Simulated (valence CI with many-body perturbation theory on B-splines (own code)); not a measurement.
# Md19+: electric-dipole lines

Computed by valence CI with perturbative core correlation (CI+MBPT): four valence electrons over a frozen Dirac-Fock core [Xe] 4f14 5d10, radial functions for each j: 7 s, 7 p, 7 d, 7 f, 4 g, 2 h, with the one-electron correlation potential Σ1, the two-electron term Σ2, the three-electron term Σ3, Breit, model QED; selected CI, second order for the rest, scaled by the run's own slope (own B-spline code, finite nucleus).

No measured levels were compared; by estimate terms of the open shell hold to a few per cent of their energy, and close levels can change places; configurations with another count of f electrons can be misplaced by thousands of cm⁻¹.

Lines 101 to 150 of 570 in falling wavelength, among levels below 441310 cm⁻¹, chosen from the strongest by gf and those to the six lowest levels. Wavelengths and rates use the calculated energies, so an error of 2000 cm⁻¹ moves a line at 53.46 nm by 1.1 % and its rate by three times that or more. Electric multipoles are in the length gauge, E1 and E2 with the static RPA response of the core. Weak lines are less certain than strong ones. Lines between different terms over intervals too small for the method are left out, as are lines whose strength nearly cancels. Where a level lies close to another of its J and parity, the split of strength between their lines is uncertain. The highest levels of a list are the least certain.

Levels are named by their leading jj configuration (3d3/2^4 stands for four electrons in 3d with j = 3/2), which in mixed levels can hold well under half, so a name can repeat and another be missing. Letters in brackets count levels of one name in rising energy.

```csv
λ vac (nm),Upper,Lower,A (s⁻¹),log gf,Branch %
53.46,(5f7/2^2 6s 6p1/2) J=4 [a],(5f7/2 6s^2 6p1/2) J=3,1.64e+07,-2.20,1.8
53.42,(5f5/2^2 5f7/2^2) J=5 [a],(5f5/2^2 5f7/2 6s) J=4 [d],4.79e+06,-2.65,4.7
53.41,(5f5/2^2 5f7/2 6s) J=2 [a],(5f5/2^2 6s^2) J=2,1.18e+06,-3.60,15.1
53.31,(5f5/2^2 5f7/2^2) J=4 [d],(5f5/2 5f7/2^2 6s) J=4 [d],7.18e+06,-2.56,0.3
53.12,(5f5/2^2 5f7/2^2) J=6 [b],(5f5/2 5f7/2^2 6s) J=5 [b],1.19e+07,-2.18,22.8
52.95,(5f5/2^4) J=2,(5f5/2^3 6s) J=2 [a],2.80e+07,-2.23,30.1
52.95,(5f5/2^2 5f7/2 6s) J=3 [a],(5f5/2^2 6s^2) J=2,4.48e+06,-2.88,85.2
52.94,(5f5/2 5f7/2^2 6s) J=6 [d],(5f7/2^2 6s^2) J=6,1.27e+07,-2.16,95.7
52.78,(5f5/2^3 5f7/2) J=4 [b],(5f5/2^2 5f7/2 6s) J=5 [c],1.17e+07,-2.36,17.3
52.68,(5f5/2^3 5f7/2) J=4 [b],(5f5/2^2 5f7/2 6s) J=3 [c],1.05e+07,-2.41,15.6
52.58,(5f5/2 5f7/2 6s 6p1/2) J=5 [d],(5f7/2 6s^2 6p1/2) J=4,1.03e+07,-2.33,0.3
52.53,(5f5/2^2 5f7/2 6s) J=5 [c],(5f5/2 5f7/2 6s^2) J=5,9.22e+06,-2.38,57.3
52.52,(5f5/2^3 5f7/2) J=4 [c],(5f5/2^2 5f7/2 6s) J=3 [d],1.06e+07,-2.40,8.0
52.51,(5f5/2^2 5f7/2^2) J=5 [d],(5f5/2 5f7/2^2 6s) J=4 [d],1.23e+07,-2.25,7.0
52.51,(5f7/2^3 6s) J=4 [b],(5f7/2 6s^2 6p1/2) J=3,5.81e+06,-2.67,3.3
52.43,(5f5/2^2 5f7/2^2) J=4 [c],(5f5/2 5f7/2^2 6s) J=5 [c],5.56e+06,-2.69,2.7
52.39,(5f5/2^2 5f7/2^2) J=3 [a],(5f5/2^2 5f7/2 6s) J=3 [d],8.87e+06,-2.59,14.6
52.29,(5f5/2^2 5f7/2^2) J=5 [b],(5f5/2 5f7/2^2 6s) J=5 [a],4.61e+06,-2.68,5.2
52.19,(5f5/2^2 5f7/2 6s) J=6 [c],(5f5/2 5f7/2 6s^2) J=5,8.42e+06,-2.35,40.6
52.10,(5f5/2^2 5f7/2^2) J=4 [c],(5f5/2 5f7/2^2 6s) J=3 [b],7.29e+06,-2.57,3.5
51.96,(5f5/2^4) J=2,(5f5/2^3 6s) J=1,3.12e+07,-2.20,33.5
51.83,(5f5/2^2 5f7/2^2) J=8 [a],(5f5/2^2 5f7/2 6s) J=7 [b],4.60e+06,-2.50,31.7
51.79,(5f5/2^2 5f7/2^2) J=6 [b],(5f5/2 5f7/2^2 6s) J=6 [b],1.11e+07,-2.23,21.4
51.77,(5f5/2^2 5f7/2 6s) J=5 [d],(5f5/2 5f7/2 6s^2) J=4,3.91e+05,-3.76,2.0
51.77,(5f5/2^2 5f7/2 6s) J=3 [d],(5f5/2 5f7/2 6s^2) J=3,1.08e+06,-3.52,8.1
51.72,(5f7/2^3 6s) J=2 [a],(5f7/2^2 6s^2) J=2,2.10e+07,-2.38,6.2
51.67,(5f5/2^2 5f7/2^2) J=5 [b],(5f5/2^2 5f7/2 6s) J=5 [d],5.21e+06,-2.64,5.9
51.67,(5f5/2^2 5f7/2 6s) J=3 [d],(5f5/2 5f7/2 6s^2) J=4,4.69e+05,-3.88,3.5
51.57,(5f5/2^2 5f7/2^2) J=6 [c],(5f5/2 5f7/2^2 6s) J=6 [c],3.97e+06,-2.69,7.5
51.51,(5f5/2^3 5f7/2) J=3 [b],(5f5/2^2 5f7/2 6s) J=3 [a],9.00e+06,-2.60,14.9
51.31,(5f5/2^2 5f7/2^2) J=4 [c],(5f5/2 5f7/2^2 6s) J=4 [c],1.61e+07,-2.24,7.7
51.24,(5f5/2^2 5f7/2^2) J=6 [c],(5f5/2 5f7/2^2 6s) J=5 [b],1.83e+07,-2.03,34.7
51.19,(5f5/2^2 5f7/2^2) J=3 [b],(5f5/2^2 5f7/2 6s) J=3 [d],1.37e+07,-2.42,13.6
51.09,(5f5/2^3 5f7/2) J=3 [b],(5f5/2^2 5f7/2 6s) J=2 [a],7.06e+06,-2.71,11.7
51.06,(5f5/2^2 5f7/2^2) J=4 [e],(5f5/2 5f7/2^2 6s) J=5 [c],5.58e+06,-2.71,5.4
50.93,(5f5/2 5f7/2^2 6s) J=3 [h],(5f7/2 6s^2 6p1/2) J=4,1.37e+07,-2.43,6.1
50.87,(5f7/2^3 6s) J=5 [a],(5f7/2^2 6s^2) J=4,3.23e+07,-1.86,82.6
50.71,(5f5/2 5f7/2^2 6s) J=4 [a],(5f5/2 5f7/2 6s^2) J=3,7.05e+06,-2.61,19.3
50.66,(5f5/2^2 5f7/2 6s) J=4 [a],(5f5/2^2 6s^2) J=4,1.37e+06,-3.32,24.6
50.47,(5f5/2^2 5f7/2 6s) J=4 [d],(5f5/2 5f7/2 6s^2) J=3,6.40e+05,-3.66,0.8
50.46,(5f5/2^2 5f7/2 6s) J=1 [a],(5f5/2^2 6s^2) J=2,1.28e+07,-2.83,59.3
50.38,(5f5/2^2 5f7/2 6s) J=4 [d],(5f5/2 5f7/2 6s^2) J=4,1.78e+06,-3.21,2.1
50.20,(5f5/2 5f7/2^2 6s) J=1 [a],(5f5/2^2 6s^2) J=0,5.62e+06,-3.20,17.2
50.18,(5f5/2^2 5f7/2 6s) J=5 [d],(5f5/2 5f7/2 6s^2) J=5,3.45e+06,-2.84,18.1
50.17,(5f5/2^3 5f7/2) J=4 [b],(5f5/2^2 5f7/2 6s) J=4 [b],1.04e+07,-2.45,15.4
50.07,(5f5/2^3 5f7/2) J=4 [c],(5f5/2^2 5f7/2 6s) J=5 [c],2.16e+07,-2.14,16.4
50.07,(5f5/2^2 5f7/2 6s) J=2 [b],(5f5/2^2 6s^2) J=2,1.52e+07,-2.54,85.9
50.00,(5f5/2^2 5f7/2^2) J=6 [c],(5f5/2 5f7/2^2 6s) J=6 [b],6.56e+06,-2.50,12.4
49.98,(5f5/2^3 5f7/2) J=4 [c],(5f5/2^2 5f7/2 6s) J=3 [c],5.42e+06,-2.74,4.1
49.94,(5f5/2^2 5f7/2^2) J=5 [a],(5f5/2^2 5f7/2 6s) J=6 [c],4.78e+06,-2.71,4.7
```

The run behind this needed 6.8 min of wall time on one thread of Intel Xeon at 2.3 GHz. The host was shared with other jobs.
